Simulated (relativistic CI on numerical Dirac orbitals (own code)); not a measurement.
## Electric-dipole lines of Rn²⁵⁺

Computed by Dirac-Coulomb-Breit CI, separate exchange-only KLI orbitals for each configuration, model QED (radiative potential, 1s self-energy scaled to tabulated hydrogen-like ionisation energies), unscaled Slater integrals (own radial code, finite nucleus).

Configurations in the expansion (outside the closed core [Kr] 4d10): 4f14 5s, 4f14 5p, 4f13 5s2, 4f14 5d, 4f12 5s 5p2, 4f13 5s 5p, 4f12 5s2 5p, 4f14 5f, 4f13 5p2, 4f14 5g, 4f12 5s 5d2, 4f12 5s2 5d, 4f13 5p 5d, 4f13 5s 5d, 4f14 6s, 4f12 5s 5p 5d. Levels of other configurations are missing.

```tsv
λ vac (Å)	Lower	Upper	A (s⁻¹)	log gf	S velocity/length
88.845	4f13 5s 5p 4D_7/2 [6]	4f13 5s 5d 4F°_7/2 [84]	2.47e+11	0.37	0.97
89.227	4f13 5s 5p 4D_7/2 [6]	4f13 5s 5d 2H°_9/2 [83]	2.34e+11	0.45	1.02
89.787	4f13 5s 5p 4G_5/2 [10]	4f13 5s 5d 4H°_7/2 [110]	3.69e+11	0.55	1.01
90.269	4f13 5s 5p 2G_7/2 [7]	4f13 5s 5d 4F°_9/2 [91]	1.89e+11	0.36	1.02
90.743	4f13 5s 5p 2D_5/2 [9]	4f13 5s 5d 4F°_5/2 [92]	3.57e+11	0.42	0.98
91.391	4f13 5s 5p 4G_9/2 [8]	4f13 5s 5d 4H°_11/2 [86]	5.03e+11	0.88	1.02
91.469	4f13 5s 5p 2G_7/2 [12]	4f13 5s 5d 4H°_9/2 [116]	3.16e+11	0.60	1.01
91.791	4f13 5s 5p 2G_7/2 [7]	4f13 5s 5d 2H°_9/2 [83]	1.85e+11	0.37	1.01
91.804	4f13 5s 5p 2D_5/2 [9]	4f13 5s 5d 2P°_3/2 [85]	4.85e+11	0.39	1.02
93.386	4f14 5p 2P°_1/2 [2]	4f14 5d 2D_3/2 [27]	3.86e+11	0.31	1.01
115.16	4f14 5d 2D_5/2 [32]	4f14 5f 2F°_7/2 [195]	3.98e+11	0.80	1.01
115.77	4f13 5s2 2F°_7/2 [3]	4f13 5s 5p 2F_7/2 [26]	3.08e+11	0.69	1.01
115.79	4f13 5s2 2F°_5/2 [4]	4f13 5s 5p 2F_5/2 [31]	3.11e+11	0.57	1.01
117.17	4f13 5s 5p 4D_7/2 [6]	4f13 5p2 4F°_9/2 [55]	1.47e+11	0.48	0.99
117.58	4f13 5s2 2F°_5/2 [4]	4f13 5s 5p 2G_7/2 [29]	2.91e+11	0.68	1.02
117.68	4f13 5s2 2F°_7/2 [3]	4f13 5s 5p 2G_9/2 [25]	2.84e+11	0.77	1.01
117.82	4f13 5s 5p 2F_7/2 [26]	4f13 5p2 2F°_7/2 [184]	4.37e+11	0.86	0.98
117.84	4f13 5s2 2F°_7/2 [3]	4f13 5s 5p 2D_5/2 [24]	2.65e+11	0.52	1.00
117.87	4f13 5s2 2F°_5/2 [4]	4f13 5s 5p 2D_3/2 [28]	2.55e+11	0.33	0.99
119.40	4f13 5s 5p 2F_5/2 [31]	4f13 5s 5d 2G°_7/2 [191]	3.11e+11	0.73	0.99
119.52	4f13 5s 5p 2G_7/2 [29]	4f13 5s 5d 2H°_9/2 [189]	4.75e+11	1.01	0.99
119.82	4f13 5s 5p 2F_7/2 [26]	4f13 5s 5d 2G°_9/2 [182]	2.81e+11	0.78	0.99
119.83	4f13 5s 5p 2G_9/2 [25]	4f13 5s 5d 2H°_11/2 [178]	4.60e+11	1.08	0.99
120.68	4f13 5s 5p 4G_9/2 [8]	4f13 5p2 2H°_11/2 [58]	1.07e+11	0.45	0.99
121.93	4f13 5s 5p 4F_7/2 [17]	4f13 5s 5d 2G°_9/2 [135]	2.07e+11	0.66	1.00
122.26	4f14 5s 2S_1/2 [1]	4f14 5p 2P°_3/2 [5]	1.87e+11	0.22	0.98
122.50	4f13 5s 5p 2G_9/2 [21]	4f13 5s 5d 2H°_11/2 [158]	2.40e+11	0.81	1.00
122.56	4f13 5s 5p 4F_9/2 [18]	4f13 5s 5d 4G°_11/2 [131]	1.36e+11	0.57	1.00
122.66	4f13 5s 5p 4G_11/2 [14]	4f13 5s 5d 4H°_13/2 [112]	2.52e+11	0.90	1.00
128.63	4f14 5p 2P°_3/2 [5]	4f14 5d 2D_5/2 [32]	2.28e+11	0.53	0.99
```

Terms are leading LS components. Brackets give the number of a level in order of energy, since labels repeat. The list gives strong lines, with weight on those to low levels, among the lowest 200 of 2847 levels, so that lines to higher ones, which can be the strongest, are missing. Levels whose partners in the same complex of configurations lie outside the list can be far off, and so can their lines. Rates are taken at the computed energies, electric ones in the length gauge. A velocity-to-length ratio far from 1 marks an uncertain rate.

At this charge transitions that keep the count of f electrons are usually good to a few per cent. Levels that differ in their count of f electrons can be misplaced by several ten thousand cm⁻¹, since the correlation energy of f electrons is missing or only estimated; rates across such gaps can be off by orders of magnitude.

LS names give the leading component of a level, which can be under half, so a name can repeat, a term be missing and a line seem to break the LS rules.

The run behind this took 3.2 s on one thread (processor not recorded).
